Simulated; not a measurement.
Dispersion coefficients C6 (hartree bohr^6) between ground-configuration atoms and ions, from the Casimir-Polder integral (3/pi) of alpha_A(iw) alpha_B(iw). Method: scalar-relativistic Kohn-Sham, LB94 model potential, spin-polarised, spherical densities, finite nucleus; open shells are filled with parallel spins first (spin-orbit coupling, left out, can overturn this in heavy ions); Fermi nuclear charge, rms radius of each element as measured or else 0.836 A^(1/3) + 0.57 fm; computed with a radial shooting solver on a logarithmic mesh with Libxc functionals. Response by self-consistent Sternheimer equations with the Hartree and adiabatic LDA kernel, the relativistic mass of each level held fixed and spin-orbit coupling left out. For heavy and open-shell atoms this level of theory can miss by tens of per cent.

C6      Li    Ir+    Ac+    Kr+    Cs     Mg
Li    1188
Ir+  296.4  168.4
Ac+  985.7  404.8   1111
Kr+  158.4  103.6  236.3  65.19
Cs    1964  568.6   1757  316.1  3313
Mg   686.4  247.4  722.3  140.3  1193  482.1

Static polarisabilities (bohr^3): Li ([He] 2s1) 149.9, Ir+ ([Xe] 4f14 5d7 6s1) 21.34, Ac+ ([Rn] 7s2) 83.08, Kr+ ([Ar] 3d10 4s2 4p5) 10.65, Cs ([Xe] 6s1) 237.0, Mg ([Ne] 3s2) 60.26. The combination rule 2 Ca Cb / ((alpha_b/alpha_a) Ca + (alpha_a/alpha_b) Cb) gives 728.4 for Ac+-Mg, against 722.3 from the integral.

Cost: 6 timed runs behind this took 0.32 to 2.8 s of wall time each (median 1.4 s), on one thread (processor not recorded).
